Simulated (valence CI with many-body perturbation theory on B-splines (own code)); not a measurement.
# E1 transitions of Rn71+

Calculated by valence CI with perturbative core correlation (CI+MBPT): five valence electrons over a frozen Dirac-Fock core [Ne], a basis of 11 s, 11 p, 10 d, 8 f, 5 g, 2 h functions for each j, with the one-electron correlation potential Σ1 (screened to all orders), the two-electron term Σ2, the three-electron term Σ3, Breit, model QED; selected single and double excitations, second order for the rest, scaled by the run's own slope (own B-spline code, finite nucleus).

The last digits are not significant, and no measured levels were compared; by estimate large intervals hold to a few tenths of a per cent, small ones and those within an open d or f shell to about a per cent. Among the levels kept, up to 3200 cm⁻¹ of a level comes from second order outside the variational space, and about a tenth of that is noise between levels of different J, which matters for small intervals.

Lines 101 to 150 of 573 in falling wavelength, among levels below 18762 × 10³ cm⁻¹, chosen from the strongest by gf and those to the six lowest levels. Wavelengths and rates use the calculated energies. Electric multipoles are in the length gauge, E1 and E2 with the static RPA response of the core. Weak lines are less certain than strong ones. Lines between different terms over intervals too small for the method are left out, as are lines whose strength nearly cancels. Where a level lies close to another of its J and parity, the split of strength between their lines is uncertain. The highest levels of a list are the least certain.

Levels are named by their leading jj configuration (3d3/2^4 stands for four electrons in 3d with j = 3/2), which in mixed levels can hold well under half, so a name can repeat and another be missing. Letters in brackets count levels of one name in rising energy.

| λ vac (nm) | Upper | Lower | A (s⁻¹) | S (a.u.) with core polarisation | S without |
| --- | --- | --- | --- | --- | --- |
| 2.832 | (3s^2 3p1/2 3d5/2^2) J=3/2 | (3s^2 3p1/2 3p3/2 3d5/2) J=1/2 | 2.90e+11 | 1.30e-02 | 1.31e-02 |
| 2.822 | (3s 3p1/2^2 3p3/2 3d5/2) J=3/2 [a] | (3s 3p1/2^2 3p3/2^2) J=3/2 | 1.65e+11 | 7.33e-03 | 7.40e-03 |
| 2.813 | (3s^2 3p3/2 3d3/2 3d5/2) J=9/2 [a] | (3s^2 3p3/2^2 3d3/2) J=7/2 | 4.45e+10 | 4.89e-03 | 4.94e-03 |
| 2.810 | (3s^2 3p1/2 3p3/2 3d5/2) J=3/2 [a] | (3s^2 3p1/2 3p3/2^2) J=5/2 | 4.66e+10 | 2.04e-03 | 2.07e-03 |
| 2.801 | (3s 3p1/2^2 3d5/2^2) J=7/2 | (3s 3p1/2^2 3p3/2 3d5/2) J=5/2 [b] | 5.86e+11 | 5.09e-02 | 5.14e-02 |
| 2.799 | (3s^2 3p1/2 3d5/2^2) J=9/2 | (3s^2 3p1/2 3p3/2 3d5/2) J=7/2 [b] | 7.73e+11 | 8.36e-02 | 8.45e-02 |
| 2.797 | (3s^2 3p1/2 3d5/2^2) J=7/2 | (3s^2 3p1/2 3p3/2 3d5/2) J=5/2 [b] | 8.74e+11 | 7.55e-02 | 7.63e-02 |
| 2.795 | (3s^2 3p1/2 3d5/2^2) J=5/2 | (3s^2 3p1/2 3p3/2 3d5/2) J=3/2 [b] | 3.11e+11 | 2.01e-02 | 2.03e-02 |
| 2.790 | (3s 3p1/2 3p3/2^2 3d5/2) J=7/2 [b] | (3s 3p1/2 3p3/2^3) J=5/2 | 7.74e+10 | 6.63e-03 | 6.70e-03 |
| 2.785 | (3s^2 3p1/2 3p3/2 3d5/2) J=5/2 [a] | (3s^2 3p1/2 3p3/2^2) J=5/2 | 2.38e+11 | 1.52e-02 | 1.54e-02 |
| 2.778 | (3s^2 3p3/2 3d3/2 3d5/2) J=3/2 [a] | (3s^2 3p3/2^2 3d3/2) J=1/2 | 1.61e+11 | 6.80e-03 | 6.87e-03 |
| 2.775 | (3s 3p1/2^2 3d5/2^2) J=3/2 | (3s 3p1/2^2 3p3/2 3d5/2) J=3/2 [b] | 2.10e+11 | 8.88e-03 | 8.98e-03 |
| 2.775 | (3s 3p1/2^2 3d3/2 3d5/2) J=3/2 [b] | (3s 3p1/2^2 3p3/2 3d3/2) J=1/2 [b] | 1.56e+11 | 6.58e-03 | 6.65e-03 |
| 2.772 | (3s^2 3p3/2 3d3/2 3d5/2) J=5/2 [b] | (3s^2 3p3/2^2 3d3/2) J=3/2 [a] | 1.27e+11 | 8.03e-03 | 8.12e-03 |
| 2.771 | (3s^2 3p1/2 3d3/2 3d5/2) J=7/2 [a] | (3s^2 3p1/2 3p3/2 3d3/2) J=7/2 | 1.27e+11 | 1.06e-02 | 1.07e-02 |
| 2.761 | (3s^2 3p3/2 3d3/2 3d5/2) J=3/2 [a] | (3s^2 3p3/2^2 3d3/2) J=3/2 [a] | 1.48e+11 | 6.13e-03 | 6.20e-03 |
| 2.755 | (3s 3p1/2^2 3d5/2^2) J=3/2 | (3s 3p1/2^2 3p3/2 3d5/2) J=5/2 [b] | 1.26e+11 | 5.21e-03 | 5.26e-03 |
| 2.743 | (3s^2 3p1/2 3d3/2 3d5/2) J=5/2 [b] | (3s^2 3p1/2 3p3/2 3d3/2) J=3/2 [b] | 5.15e+11 | 3.14e-02 | 3.18e-02 |
| 2.740 | (3s 3p1/2^2 3d3/2 3d5/2) J=7/2 [b] | (3s 3p1/2^2 3p3/2 3d3/2) J=5/2 [b] | 3.47e+11 | 2.82e-02 | 2.85e-02 |
| 2.738 | (3s^2 3p3/2 3d3/2 3d5/2) J=1/2 [a] | (3s^2 3p3/2^2 3d3/2) J=1/2 | 2.42e+11 | 4.90e-03 | 4.95e-03 |
| 2.736 | (3s 3p1/2^2 3d5/2^2) J=3/2 | (3s 3p1/2^2 3p3/2 3d5/2) J=1/2 | 2.81e+11 | 1.14e-02 | 1.15e-02 |
| 2.732 | (3s 3p1/2^2 3d5/2^2) J=9/2 | (3s 3p1/2^2 3p3/2 3d5/2) J=7/2 [a] | 5.48e+11 | 5.52e-02 | 5.57e-02 |
| 2.730 | (3s 3p1/2^2 3d3/2 3d5/2) J=1/2 | (3s 3p1/2^2 3p3/2 3d3/2) J=1/2 [b] | 3.95e+11 | 7.94e-03 | 8.03e-03 |
| 2.729 | (3s^2 3p1/2 3d5/2^2) J=5/2 | (3s^2 3p1/2 3p3/2 3d5/2) J=7/2 [b] | 1.80e+11 | 1.08e-02 | 1.09e-02 |
| 2.729 | (3s 3p1/2 3p3/2^2 3d5/2) J=3/2 [c] | (3s 3p1/2 3p3/2^3) J=1/2 | 1.39e+11 | 5.56e-03 | 5.62e-03 |
| 2.728 | (3s 3p1/2^2 3d3/2 3d5/2) J=5/2 [b] | (3s 3p1/2^2 3p3/2 3d3/2) J=3/2 [b] | 2.71e+11 | 1.63e-02 | 1.64e-02 |
| 2.726 | (3s^2 3p1/2 3p3/2 3d5/2) J=3/2 [a] | (3s^2 3p1/2 3p3/2^2) J=3/2 | 3.72e+11 | 1.49e-02 | 1.50e-02 |
| 2.726 | (3s^2 3p3/2 3d3/2 3d5/2) J=5/2 [b] | (3s^2 3p3/2^2 3d3/2) J=5/2 | 2.10e+11 | 1.26e-02 | 1.27e-02 |
| 2.725 | (3s 3p1/2 3p3/2^2 3d5/2) J=3/2 [b] | (3s 3p1/2 3p3/2^3) J=5/2 | 3.21e+11 | 1.28e-02 | 1.30e-02 |
| 2.716 | (3s^2 3p1/2 3p3/2^2) J=5/2 | (3s^2 3p1/2^2 3d3/2) J=3/2 | 1.30e+09 | 7.72e-05 | 7.82e-05 |
| 2.709 | (3s^2 3p3/2 3d3/2 3d5/2) J=7/2 [b] | (3s^2 3p3/2^2 3d3/2) J=7/2 | 4.20e+11 | 3.29e-02 | 3.33e-02 |
| 2.706 | (3s 3p1/2 3p3/2^2 3d5/2) J=5/2 [a] | (3s 3p1/2 3p3/2^3) J=3/2 [a] | 1.63e+11 | 9.56e-03 | 9.66e-03 |
| 2.703 | (3s^2 3p3/2 3d3/2 3d5/2) J=5/2 [b] | (3s^2 3p3/2^2 3d3/2) J=7/2 | 9.18e+10 | 5.37e-03 | 5.43e-03 |
| 2.703 | (3s 3p1/2^2 3p3/2 3d5/2) J=5/2 [a] | (3s 3p1/2^2 3p3/2^2) J=5/2 | 3.98e+11 | 2.32e-02 | 2.35e-02 |
| 2.702 | (3s^2 3p1/2 3p3/2 3d5/2) J=5/2 [a] | (3s^2 3p1/2 3p3/2^2) J=3/2 | 1.40e+11 | 8.18e-03 | 8.26e-03 |
| 2.702 | (3s 3p1/2^2 3d5/2^2) J=7/2 | (3s 3p1/2^2 3p3/2 3d5/2) J=7/2 [b] | 2.63e+11 | 2.05e-02 | 2.07e-02 |
| 2.701 | (3s^2 3p1/2^2 3d5/2) J=5/2 | (3s^2 3p1/2^2 3p3/2) J=3/2 | 5.59e+11 | 3.26e-02 | 3.30e-02 |
| 2.691 | (3s 3p1/2 3p3/2^2 3d5/2) J=1/2 [c] | (3s 3p1/2 3p3/2^3) J=3/2 [b] | 3.83e+11 | 7.36e-03 | 7.45e-03 |
| 2.687 | (3s^2 3p1/2 3d3/2 3d5/2) J=5/2 [a] | (3s^2 3p1/2 3p3/2 3d3/2) J=3/2 [a] | 3.79e+11 | 2.18e-02 | 2.20e-02 |
| 2.687 | (3s 3p1/2^2 3p3/2 3d5/2) J=1/2 | (3s 3p1/2^2 3p3/2^2) J=1/2 | 6.03e+11 | 1.15e-02 | 1.17e-02 |
| 2.686 | (3s^2 3p1/2 3p3/2 3d5/2) J=3/2 [b] | (3s^2 3p1/2 3p3/2^2) J=1/2 | 5.75e+11 | 2.20e-02 | 2.22e-02 |
| 2.685 | (3s^2 3p3/2 3d3/2 3d5/2) J=3/2 [b] | (3s^2 3p3/2^2 3d3/2) J=3/2 [b] | 6.16e+11 | 2.35e-02 | 2.38e-02 |
| 2.684 | (3s^2 3p1/2 3d3/2 3d5/2) J=7/2 [a] | (3s^2 3p1/2 3p3/2 3d3/2) J=5/2 [a] | 4.78e+11 | 3.65e-02 | 3.69e-02 |
| 2.676 | (3s^2 3p1/2 3d3/2 3d5/2) J=3/2 [b] | (3s^2 3p1/2 3p3/2 3d3/2) J=3/2 [b] | 1.41e+11 | 5.34e-03 | 5.39e-03 |
| 2.674 | (3s 3p1/2 3p3/2^2 3d5/2) J=1/2 [c] | (3s 3p1/2 3p3/2^3) J=1/2 | 4.51e+11 | 8.50e-03 | 8.59e-03 |
| 2.673 | (3s^2 3p1/2 3d3/2 3d5/2) J=9/2 | (3s^2 3p1/2 3p3/2 3d3/2) J=7/2 | 6.11e+11 | 5.76e-02 | 5.82e-02 |
| 2.672 | (3s 3p1/2^2 3d3/2 3d5/2) J=3/2 [b] | (3s 3p1/2^2 3p3/2 3d3/2) J=3/2 [b] | 3.01e+11 | 1.13e-02 | 1.15e-02 |
| 2.670 | (3s^2 3p1/2 3d5/2^2) J=7/2 | (3s^2 3p1/2 3p3/2 3d5/2) J=5/2 [a] | 6.89e+10 | 5.18e-03 | 5.24e-03 |
| 2.669 | (3s 3p1/2^2 3d3/2 3d5/2) J=7/2 [a] | (3s 3p1/2^2 3p3/2 3d3/2) J=5/2 [a] | 4.42e+11 | 3.32e-02 | 3.35e-02 |
| 2.663 | (3s^2 3p1/2 3p3/2 3d5/2) J=1/2 | (3s^2 3p1/2 3p3/2^2) J=1/2 | 8.08e+11 | 1.51e-02 | 1.52e-02 |

Timing: the run behind this took 2.7 min (wall time) on one thread of Arm Neoverse V2. The host was shared with other jobs.
